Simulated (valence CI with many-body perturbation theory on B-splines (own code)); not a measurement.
Energy levels of Hs²⁵⁺

Computed by relativistic CI+MBPT: five valence electrons over a frozen Dirac-Fock core [Xe] 4f14 5d10, radial functions for each j: 7 s, 7 p, 7 d, 7 f, 4 g, 2 h, with the one-electron correlation potential Σ1, the two-electron term Σ2, the three-electron term Σ3, Breit, model QED; selected CI, second order for the rest, scaled by the run's own slope (own B-spline code, finite nucleus).

No measured levels were compared; by estimate terms of the open shell hold to a few per cent of their energy, and close levels can change places; configurations with another count of f electrons can be misplaced by thousands of cm⁻¹. Among the levels kept, up to 1100 cm⁻¹ of a level comes from second order outside the variational space, and about a tenth of that is noise between levels of different J, which matters for small intervals. The start configuration was taken from a lighter ion of the sequence.

Levels 91 to 135 of 208, with energies above the lowest level, (5f5/2^3 6s^2) J=9/2. "Leading %" is the weight of the configuration and term that name the level; weights of strongly mixed levels are sums over their largest components and can fall short. In the jj column 3d3/2^4 stands for four electrons in 3d with j = 3/2. Lifetimes count E1, E2, E3, M1 and M2 decay at the calculated energies, and are blank where another channel may lead or the interval is too uncertain; long ones can be off by a factor of two.

```
No.  Configuration  Term     J  E (cm⁻¹)  Leading %  Second component  Lifetime       g                 Leading jj
 91         5f4 6s    4F   3/2    157720         36    26 % 5f4 6s 6G   1.58 μs   0.622  5f5/2^2 5f7/2^2 6s (83 %)
 92         5f4 6s    4F   5/2    157970         40    18 % 5f4 6s 4G   2.40 μs   0.974  5f5/2^2 5f7/2^2 6s (82 %)
 93            5f5   6F°   3/2    159130         39      33 % 5f5 4F°   8.47 μs   0.866       5f5/2^4 5f7/2 (92 %)
 94         5f4 6s    4I   9/2    159460         22    21 % 5f4 6s 4G   2.56 μs   1.024    5f5/2^3 5f7/2 6s (63 %)
 95         5f4 6s    4L  17/2    159760         52    31 % 5f4 6s 2L   21.3 μs   1.063  5f5/2^2 5f7/2^2 6s (95 %)
 96         5f4 6s    4H  11/2    160540         44    21 % 5f4 6s 4I   5.19 μs   1.091  5f5/2^2 5f7/2^2 6s (80 %)
 97         5f4 6s    4F   3/2    160730         38    26 % 5f4 6s 4D   3.84 μs   0.942  5f5/2^2 5f7/2^2 6s (54 %)
 98        5f3 6s2   2K°  15/2    160930         54  28 % 5f3 6s2 4I°    174 μs   1.081        5f7/2^3 6s^2 (86 %)
 99         5f4 6s    4F   9/2    161150         27    14 % 5f4 6s 2G   5.20 μs   1.129  5f5/2^2 5f7/2^2 6s (86 %)
100         5f4 6s    4G   5/2    161930         25    16 % 5f4 6s 4D   2.53 μs   0.974    5f5/2^3 5f7/2 6s (58 %)
101         5f4 6s    4I  13/2    162230         50    26 % 5f4 6s 4H   14.0 μs   1.105  5f5/2^2 5f7/2^2 6s (93 %)
102         5f4 6s    4F   3/2    163770         33    31 % 5f4 6s 4P   12.9 μs   1.036  5f5/2^2 5f7/2^2 6s (96 %)
103            5f5   6F°   1/2    164120         50      31 % 5f5 4D°   7.36 μs  -0.224       5f5/2^4 5f7/2 (83 %)
104         5f4 6s    2L  15/2    164420         44    28 % 5f4 6s 4L   50.0 μs   0.999  5f5/2^2 5f7/2^2 6s (87 %)
105        5f3 6s2   2F°   7/2    165330         58  30 % 5f3 6s2 2G°   71.3 μs   1.079  5f5/2 5f7/2^2 6s^2 (85 %)
106         5f4 6s    4F   7/2    166400         43    24 % 5f4 6s 4D   12.8 μs   1.204  5f5/2^2 5f7/2^2 6s (77 %)
107         5f4 6s    4M  17/2    167740         36    26 % 5f4 6s 2M    142 μs   1.009  5f5/2^2 5f7/2^2 6s (88 %)
108            5f5   6H°   9/2    168210         43      14 % 5f5 4I°   10.5 μs   1.024       5f5/2^4 5f7/2 (72 %)
109         5f4 6s    2P   1/2    168830         43    24 % 5f4 6s 4P   3.10 μs   0.923  5f5/2^2 5f7/2^2 6s (86 %)
110         5f4 6s    4F   5/2    169240         33    26 % 5f4 6s 4G   2.21 μs   0.944  5f5/2^2 5f7/2^2 6s (94 %)
111         5f4 6s    4F   3/2    169840         26    25 % 5f4 6s 4S   5.28 μs   1.136  5f5/2^2 5f7/2^2 6s (68 %)
112         5f4 6s    2F   7/2    170190         24    16 % 5f4 6s 4D   6.50 μs   1.142  5f5/2^2 5f7/2^2 6s (83 %)
113         5f4 6s    4H   9/2    170260         24    14 % 5f4 6s 4I   4.31 μs   1.016  5f5/2^2 5f7/2^2 6s (92 %)
114         5f4 6s    4I  15/2    170410         42    20 % 5f4 6s 2L   11.4 μs   1.094  5f5/2^2 5f7/2^2 6s (94 %)
115         5f4 6s    4H  13/2    170910         24    18 % 5f4 6s 4K   7.63 μs   1.123  5f5/2^2 5f7/2^2 6s (67 %)
116         5f4 6s    2I  11/2    171250         31    15 % 5f4 6s 2H   5.88 μs   1.012  5f5/2^2 5f7/2^2 6s (78 %)
117            5f5   2L°  15/2    171620         26      22 % 5f5 4M°   22.5 μs   0.999       5f5/2^4 5f7/2 (95 %)
118        5f3 6s2   2G°   9/2    172480         55  26 % 5f3 6s2 2H°    117 μs   1.091        5f7/2^3 6s^2 (70 %)
119         5f4 6s    2G   9/2    173420         25    22 % 5f4 6s 4G   11.5 μs   1.097  5f5/2^2 5f7/2^2 6s (58 %)
120         5f4 6s    4H  13/2    174310         25    17 % 5f4 6s 2I   3.23 μs   1.105  5f5/2^2 5f7/2^2 6s (89 %)
121         5f4 6s    4M  21/2    174360         63    37 % 5f4 6s 2N   12.8 ms   1.105  5f5/2^2 5f7/2^2 6s (88 %)
122         5f4 6s    4F   9/2    174420         19    18 % 5f4 6s 4H   2.98 μs   1.150  5f5/2^2 5f7/2^2 6s (84 %)
123         5f4 6s    4G   5/2    174480         29    24 % 5f4 6s 4F   7.54 μs   0.971  5f5/2^2 5f7/2^2 6s (87 %)
124            5f5   4I°  11/2    174610         22      22 % 5f5 6H°   6.43 μs   1.030       5f5/2^4 5f7/2 (81 %)
125         5f4 6s    4H   7/2    176160         26    16 % 5f4 6s 4G   2.89 μs   0.980  5f5/2^2 5f7/2^2 6s (82 %)
126            5f5   6F°   7/2    177270         32      18 % 5f5 4F°   9.30 μs   1.154       5f5/2^4 5f7/2 (64 %)
127         5f4 6s    2I  11/2    177400         32    22 % 5f4 6s 4I   5.05 μs   1.020  5f5/2^2 5f7/2^2 6s (89 %)
128            5f5   4I°  13/2    177770         22      19 % 5f5 4L°   11.2 μs   1.019       5f5/2^4 5f7/2 (83 %)
129        5f3 6s2   2H°  11/2    178740         53  28 % 5f3 6s2 4G°    122 μs   1.112        5f7/2^3 6s^2 (91 %)
130        5f3 6s2   2D°   3/2    179150         45  36 % 5f3 6s2 2P°   84.3 μs   1.092        5f7/2^3 6s^2 (96 %)
131         5f4 6s    2K  13/2    179620         39    23 % 5f4 6s 2I   6.41 μs   1.049  5f5/2^2 5f7/2^2 6s (82 %)
132         5f4 6s    4H  11/2    180170         24    16 % 5f4 6s 4G   2.24 μs   1.153  5f5/2^2 5f7/2^2 6s (56 %)
133         5f4 6s    4G   7/2    180800         32    22 % 5f4 6s 2F   1.72 μs   1.125  5f5/2^2 5f7/2^2 6s (76 %)
134         5f4 6s    4G   9/2    183410         47    10 % 5f4 6s 4H   4.78 μs   1.106  5f5/2^2 5f7/2^2 6s (79 %)
135         5f4 6s    2N  19/2    183760         50    32 % 5f4 6s 2M    260 μs   1.010  5f5/2^2 5f7/2^2 6s (92 %)
```

Where two levels of one J and parity lie close, their mixing, g and order are uncertain.

The calculation behind this took 29 min of wall time on one thread of Intel Xeon at 2.3 GHz. The host was shared with other jobs.
